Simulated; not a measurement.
Program: an electronic-structure code. Geometries: PBE0-D4/def2-TZVP. ΔE: electronic, gas phase. CCSD(T)/CBS adds triple-zeta CCSD(T) − MP2 to the extrapolated MP2 energy (def2 sets, frozen cores). This one scheme is used for every species. DFT in def2-TZVPP. def2 core potentials past Kr. For Sn outer-core shells are correlated without core-valence functions, which leaves a few kJ/mol of doubt a bond. Each species was taken in one conformer, which may not be the lowest.

Reaction (formal exchange of groups at the Si–N bond): `C=C[SiH2]N[SiH3]` + `[SnH4]` → `C=C[SiH2][SnH3]` + `N[SiH3]`

`C=C[SiH2]N[SiH3]`:

```xyz
14

C    -2.241   -1.748   -0.753
C    -1.508   -1.057    0.116
Si   -0.527    0.440   -0.383
N     1.159    0.237   -0.068
Si    2.236    1.243    0.828
H    -2.299   -1.461   -1.800
H    -2.818   -2.623   -0.465
H    -1.484   -1.391    1.153
H    -0.939    1.643    0.386
H    -0.811    0.652   -1.831
H     1.577   -0.584   -0.487
H     1.435    2.343    1.417
H     2.911    0.482    1.916
H     3.309    1.823   -0.028
```

`[SnH4]`:

```xyz
5

Sn    0.000    0.000    0.000
H    -1.138    0.149   -1.259
H     0.423   -1.639    0.192
H    -0.678    0.585    1.450
H     1.392    0.905   -0.382
```

`C=C[SiH2][SnH3]`:

```xyz
12

C    -1.528   -1.537    1.058
C    -0.394   -0.843    1.124
Si    0.729   -0.575   -0.334
Sn    0.744    1.901   -1.009
H    -1.854   -2.013    0.137
H    -2.179   -1.661    1.918
H    -0.123   -0.388    2.076
H     0.247   -1.400   -1.475
H     2.125   -0.975   -0.004
H     1.156    2.889    0.325
H    -0.797    2.391   -1.562
H     1.874    2.211   -2.254
```

`N[SiH3]`:

```xyz
7

N    -0.885   -0.304    0.512
Si    0.598    0.109   -0.255
H    -1.598   -0.786   -0.011
H    -1.299    0.334    1.172
H     1.109   -1.103   -0.945
H     0.527    1.202   -1.272
H     1.549    0.548    0.799
```

Task: Is it downhill or uphill in electronic energy at CCSD(T)/CBS, and by how much? (Best estimate.)

Result: Computed: Uphill: ΔE = +31.7 kJ/mol.

Task: What do these levels give: PBE-D4, r2SCAN-D4, PBE0-D4, ωB97X-V, ωB97M-V, B2PLYP, r2SCAN, HF/def2-TZVPP, MP2/def2-TZVPP, SCS-MP2/def2-TZVPP, CCSD/def2-TZVPP, HF/def2-QZVPP? (An estimate is asked.)

Result: the program gave: PBE-D4 19.8, r2SCAN-D4 31.1, PBE0-D4 25.5, ωB97X-V 37.2, ωB97M-V 39.0, B2PLYP 35.9, r2SCAN 30.4, HF/def2-TZVPP 50.1, MP2/def2-TZVPP 38.2, SCS-MP2/def2-TZVPP 42.0, CCSD/def2-TZVPP 39.7, HF/def2-QZVPP 51.0 kJ/mol.

Largest T1 diagnostic among the species: 0.013.

From PBE to PBE0 (25 % exact exchange), in def2-TZVPP and without D4, ΔE moves by +6.1 kJ/mol. In def2-TZVPP, CCSD(T) changes the Hartree–Fock value by −11.7 kJ/mol (the triples alone add −1.4 kJ/mol) and MP2 changes it by −11.9 kJ/mol.

Wall-clock times of runs on species here (5 to 14 atoms): PBE-D4/def2-TZVPP single point (4 runs), 0.65 to 2.8 s each on 2 to 4 threads; r2SCAN-D4/def2-TZVPP single point (4 runs), 1.1 to 5.5 s each on 2 to 4 threads; wB97X-V/def2-TZVPP single point (4 runs), 1.8 to 9 s each on 2 to 4 threads; PBE0-D4/def2-TZVP relaxation (4 runs), 2.6 to 26 s each on 2 to 4 threads; MP2/def2-QZVPP single point (2 runs), 17 to 27 s each on 4 threads; CCSD(T)/def2-TZVPP single point (4 runs), 3.6 s to 11 min each on 2 to 4 threads. They ran on various AMD EPYC, Arm Neoverse and Intel Xeon processors. The hosts were shared, so the times are rough. The program was a development build.
